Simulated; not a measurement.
Values are calculated unless marked as measured or tabulated.
All-electron atom: Lv in [Rn] 5f14 6d10 7s2 7p4 (a chosen configuration; the ground configuration is not known).

Code: a radial shooting solver on a logarithmic mesh with Libxc functionals. Model: Dirac Kohn-Sham, LDA (Slater exchange, VWN5 correlation), spin-unpolarised, spherical densities, finite nucleus; open shells fill j = l - 1/2 first; Fermi nuclear charge, rms radius 6.12 fm (estimated from 0.836 A^(1/3) + 0.57 fm).

Energy parts (hartree):
part                        energy
total                  -52213.9527
kinetic                 77826.9279
electron-nucleus      -147657.1107
Hartree                 18347.5411
exchange-correlation     -731.3111

Orbitals (lengths in bohr, moments of r in powers of bohr; <r^-3> diverges for s and p1/2):
orbital,occ.,eigenvalue (hartree),<r^-3>
1s1/2,2,-7747.797,-
2s1/2,2,-1602.936,-
2p1/2,2,-1569.291,-
2p3/2,4,-1080.411,85070
3s1/2,2,-433.3172,-
3p1/2,2,-415.3390,-
3p3/2,4,-296.3933,23540
3d3/2,4,-266.6763,4279
3d5/2,6,-247.3331,2750
4s1/2,2,-126.1803,-
4p1/2,2,-117.0298,-
4p3/2,4,-82.72521,7015
4d3/2,4,-68.15644,1257
4d5/2,6,-62.84977,776.4
4f5/2,6,-43.77244,213.8
4f7/2,8,-42.19213,192.1
5s1/2,2,-34.10875,-
5p1/2,2,-29.88041,-
5p3/2,4,-19.75449,2065
5d3/2,4,-13.51517,338.7
5d5/2,6,-12.12231,204.5
6s1/2,2,-6.89185,-
6p1/2,2,-5.27275,-
5f5/2,6,-4.67063,43.86
5f7/2,8,-4.35659,38.75
6p3/2,4,-2.95833,444.9
6d3/2,4,-1.03527,51.83
6d5/2,6,-0.82995,29.38
7s1/2,2,-0.74557,-
7p1/2,2,-0.36610,-
7p3/2,2,-0.13989,34.05

The highest occupied level is 7p3/2 at -3.807 eV. The electron density at the nucleus is 5.027e+07 e/bohr^3. Summed over all electrons, <r^2> = 95.33 bohr^2, which gives a Langevin (diamagnetic) susceptibility term of -75.5 x 10^-6 cm^3/mol.

Time and hardware: the calculation behind this took 0.18 s of wall time on one thread (processor not recorded).
